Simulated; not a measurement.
Results of a calculation; reference values are marked as such.
Exchange energies: the exact (Fock) value of the Kohn-Sham orbitals and density-functional approximations, as 100 (|E| - |E exact|)/|E exact|, negative where the magnitude is too small. Species: Db5+ [Rn] 5f14; Sr2+ [Kr]; Be2+ [He]. Code: a radial shooting solver on a logarithmic mesh with Libxc functionals. Model: non-relativistic Kohn-Sham, PBE, spin-polarised, spherical densities, point nucleus. Every spin shell is full or empty, so the densities are truly spherical. Functionals are evaluated on that one density, not self-consistently.

functional	Db5+	Sr2+	Be2+
exact (hartree)	-534.868	-101.644	-2.26464
LDA	-3.35	-5.45	-14.00
B88	+0.06	+0.03	-0.40
PBEsol	-1.60	-2.51	-5.95
revPBE	-0.25	-0.26	-0.12
WC	-0.55	-0.97	-3.61
G96	+0.49	+0.31	-0.02
APBE	+0.20	+0.38	0.00
TPSS	-0.48	-0.16	+0.24
revTPSS	-0.87	-0.85	+0.21
r2SCAN	-0.23	-0.04	+0.26

Cost: 3 timed runs behind this took 0.11 to 0.47 s of wall time each, on one thread of Arm Neoverse N1. The hosts were shared with other jobs, which can slow a run.
